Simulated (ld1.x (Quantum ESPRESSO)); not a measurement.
**Plane-wave convergence, TM potential for hydrogen (H)**

ld1.x (Quantum ESPRESSO) 7.5 input, shortened:

```
&input
   title='H', zed=1., rel=0, dft='PBE', iswitch=3,
   config='1s1 2p-2'
 /
 &inputp
   pseudotype=2, tm=.true., lloc=0,
   nlcc=.false.
 /
2
2P  2  1  -2.00   0.25  0.80  0.80  0.0
1S  1  0   1.00   0.00  0.80  0.80  0.0
 &test
   configts(1)='1s1'
 /
```

The pseudo-atom Hamiltonian at the reference potential is diagonalised in spherical Bessel functions j_l(qr) that vanish at 20 bohr, with q² up to the cutoff. All-electron valence levels (Ry): 1s -0.4772.

Q: How do the lowest levels (Ry) of each channel move with the cutoff, and are there ghosts?

A:

```json
{"cutoff (Ry)": "8", "p #1": "0.0294", "p #2": "0.1001", "s #1": "-0.4149", "s #2": "0.0131", "d #1": "0.0773", "d #2": "0.1847", "f #1": "0.1194", "Σ f·Δε (mRy)": "62.3"}
{"cutoff (Ry)": "15", "p #1": "0.0294", "p #2": "0.1000", "s #1": "-0.4461", "s #2": "0.0115", "d #1": "0.0773", "d #2": "0.1847", "f #1": "0.1194", "Σ f·Δε (mRy)": "31.1"}
{"cutoff (Ry)": "25", "p #1": "0.0294", "p #2": "0.1000", "s #1": "-0.4635", "s #2": "0.0106", "d #1": "0.0773", "d #2": "0.1847", "f #1": "0.1194", "Σ f·Δε (mRy)": "13.7"}
{"cutoff (Ry)": "45", "p #1": "0.0294", "p #2": "0.1000", "s #1": "-0.4740", "s #2": "0.0101", "d #1": "0.0773", "d #2": "0.1847", "f #1": "0.1194", "Σ f·Δε (mRy)": "3.2"}
{"cutoff (Ry)": "60", "p #1": "0.0294", "p #2": "0.1000", "s #1": "-0.4762", "s #2": "0.0100", "d #1": "0.0773", "d #2": "0.1847", "f #1": "0.1194", "Σ f·Δε (mRy)": "1.0"}
{"cutoff (Ry)": "90", "p #1": "0.0294", "p #2": "0.1000", "s #1": "-0.4771", "s #2": "0.0099", "d #1": "0.0773", "d #2": "0.1847", "f #1": "0.1194", "Σ f·Δε (mRy)": "0.1"}
{"cutoff (Ry)": "400", "p #1": "0.0294", "p #2": "0.1000", "s #1": "-0.4772", "s #2": "0.0099", "d #1": "0.0773", "d #2": "0.1847", "f #1": "0.1194", "Σ f·Δε (mRy)": "0.0"}
```

Result: no extra level below or beside the all-electron valence levels (p, s, d, f tested); 10 mRy is reached at 30 Ry and 1 mRy at 70 Ry.

Cost: the calculation behind this took 1.4 s of wall time on one thread (processor not recorded).
